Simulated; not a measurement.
`B[SiH](S)[SiH2]C` → `BC([SiH3])S[SiH3]`  (isomerisation)

Computed with an electronic-structure code on PBE0-D4/def2-TZVP structures; ΔE is electronic, products minus reactants. CBS: MP2 limit from def2 TZ/QZ plus the TZ coupled-cluster correction, frozen cores. DFT in def2-TZVPP. B3LYP here is the variant with VWN-RPA as its local correlation; programs differ in this. One conformer a species, not always the lowest.

```csv
level,ΔE (kJ/mol),difference from CCSD(T)/CBS
PBE0-D4,37.8,12.3
B3LYP-D4,28.1,2.6
ωB97X-V,27.9,2.4
ωB97M-V,19.7,-5.8
PBE,42.4,16.9
r2SCAN,35.0,9.5
B3LYP,33.1,7.6
MP2/def2-TZVPP,15.3,-10.2
SCS-MP2/def2-TZVPP,15.5,-10.0
CCSD/def2-TZVPP,28.8,3.3
CCSD(T)/def2-TZVPP,26.9,1.4
HF/def2-QZVPP,25.3,-0.2
MP2/def2-QZVPP,14.1,-11.4
HF/CBS(def2),25.1,-0.4
MP2/CBS(def2),13.9,-11.6
CCSD/CBS(def2),27.5,2.0
CCSD(T)/CBS,25.5,0
```

Largest T1 diagnostic among the species: 0.013.

The D4 term adds −5.0 kJ/mol with B3LYP and −2.0 kJ/mol with PBE0; it sums over pairs of atoms, weighted by their polarisabilities, and B3LYP, whose exchange is more repulsive, gets the larger term.

CCSD(T)/CBS has its own doubt, a few kJ/mol and more with outer-core shells, so smaller differences from it don't rank the levels.

Wall-clock times of runs on species here (14 atoms): PBE0-D4/def2-TZVPP single point (2 runs), 5.5 to 6.5 s each; CCSD(T)/def2-TZVPP single point (2 runs), 17 to 19 min each. They ran on 4 threads of Arm Neoverse V1. The hosts were shared, so the times are rough. The program was a development build.
